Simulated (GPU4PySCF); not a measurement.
W(Cp)2(H)2 (C10H12W), SMILES [WH2+2].c1cc[cH-]c1.c1cc[cH-]c1 (of its parts, which are bonded in the computed structure), neutral, multiplicity 1.

Geometry: B3LYP-D3(BJ)/def2-TZVP. The multiplicity is an assumed one; no other spin state was optimised. The isomer is the one that the SMILES or the coordinates give; other isomers of the formula were not compared. The def2 effective core potentials stand for the cores of W; spin–orbit coupling is left out.

All values below come from ωB97M-V/def2-TZVPD (GPU4PySCF).

Gas-phase values at a fixed geometry.

Computed frontier levels, gap, dipole moment and polarisability:
The highest occupied level is -6.87 eV. The lowest empty level is 0.95 eV and the orbital gap comes out as 7.82 eV. The dipole moment comes out as 1.63 D, the quadrupole, principal values (traceless, Buckingham form, about the centre of nuclear charge) comes out as -3.56, 0.49, 3.07 D·Å and the mean static polarisability comes out as 140.6 bohr³ (20.83 Å³). The polarisability, principal values comes out as 127.1, 127.9, 166.7 bohr³.
